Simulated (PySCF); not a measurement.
Compound: C7H10O (charge +1 and doublet state).
Geometry (GFN2-xTB, Å), atoms numbered from 1 in this order:
```
atom  x, y, z in Å
C1     2.9372    0.4254    0.3161
O2     2.1585   -0.6511   -0.1782
C3     0.8683   -0.6022   -0.1849
C4     0.0548   -1.6397   -0.6634
C5    -1.2849   -1.2697   -0.5277
C6    -1.3855   -0.0058    0.0342
C7    -2.6084    0.7237    0.3580
C8    -0.0062    0.5186    0.2914
H9     3.9762    0.1195    0.2073
H10    2.7209    0.6170    1.3700
H11    2.7612    1.3365   -0.2608
H12    0.4204   -2.5654   -1.0675
H13   -2.1187   -1.8826   -0.8190
H14   -2.9968    0.3788    1.3231
H15   -2.4375    1.7944    0.4420
H16   -3.3943    0.5156   -0.3674
H17    0.1780    1.4458   -0.2598
H18    0.1483    0.7475    1.3501
```

The hyperfine couplings belong to this conformer and change with its torsions.

As a line formula: `CO[C+]1[CH]C=C(C)C1` [radical] (charge +1).

Computed with UKS B3LYP, pcH-1 on C H O, non-relativistic, mean-field spin-orbit, GIAO (PySCF 2.14.0). Geometry: GFN2-xTB, one conformer, isolated ion. The geometry wasn't refined by DFT: couplings that depend on bond lengths, twists or pyramidal angles can differ widely from those at the functional's own minimum, by a factor of two or more for some ions and for spin on atoms past the first row. The SCF solution wasn't tested for stability.

Break the g tensor into its mass correction, gauge correction and orbital-Zeeman/spin–orbit terms.

```csv
Δg (ppm),1,2,3
relativistic mass correction,-180,-180,-180
gauge correction,-6,41,26
orbital Zeeman/spin–orbit,-11,857,1923
total,-197,718,1769
```

So g = 2.00212, 2.00304, 2.00409 and g_iso = 2.00308; the tensor is rhombic: the two nearest values differ by 47 % of g3 − g1. Axes: g2 points within 2° of the C6–C7 bond and g3 points within 3° of the C3–C4 bond.

How much does each term add to the isotropic shift?

The orbital-Zeeman/spin–orbit term 923, the mass correction -180 and the gauge correction 21 ppm, for a total of 763 ppm. The orbital-Zeeman/spin–orbit term is the largest in size. The mass correction is the same along every axis, so the anisotropy comes from the other two: their spans along these axes are 47 (gauge) and 1933 ppm (orbital Zeeman/spin–orbit).

What effective moment and Curie constant follow for a powder?

With the mean of g² = 4.0123 and S(S+1) = 0.75: μ_eff = √(⟨g²⟩S(S+1)) = 1.735 μB and χT = 0.12505·⟨g²⟩·S(S+1) = 0.376 cm³ K/mol (cgs; spin-Hamiltonian part alone).

In a frozen sample, at which fields do the three g values resonate at 9.5, 34, 94 and 263 GHz (hyperfine left aside), and which band first spreads them over more than twice a line width of 0.3 mT?

```json
{"band": "X", "GHz": "9.5", "B(g3) mT": "338.68", "B(g2) mT": "338.86", "B(g1) mT": "339.02", "spread mT": "0.33"}
{"band": "Q", "GHz": "34.0", "B(g3) mT": "1212.13", "B(g2) mT": "1212.77", "B(g1) mT": "1213.32", "spread mT": "1.19"}
{"band": "W", "GHz": "94.0", "B(g3) mT": "3351.19", "B(g2) mT": "3352.95", "B(g1) mT": "3354.48", "spread mT": "3.29"}
{"band": "J", "GHz": "263.0", "B(g3) mT": "9376.21", "B(g2) mT": "9381.13", "B(g1) mT": "9385.42", "spread mT": "9.20"}
```

The spread grows in proportion to the frequency. Q band is the first where it exceeds 0.6 mT.

The largest Mulliken spin populations are on C6 (+0.46), C4 (+0.24), C3 (+0.21) and O2 (+0.14). Three atoms exceed +0.15.

The HOMO–LUMO gaps are 4.56 eV among the α and 4.45 eV among the β orbitals.

The SMILES draws the unpaired electron on C4; the largest computed Mulliken spin population is on C6 (0.46 against 0.24).

Time and hardware: the PySCF run behind this (18 atoms in its input) took 92 s of wall time on one thread of Arm Neoverse V2, with a peak memory of 0.96 GiB. The host was shared with other jobs, which can slow a run.
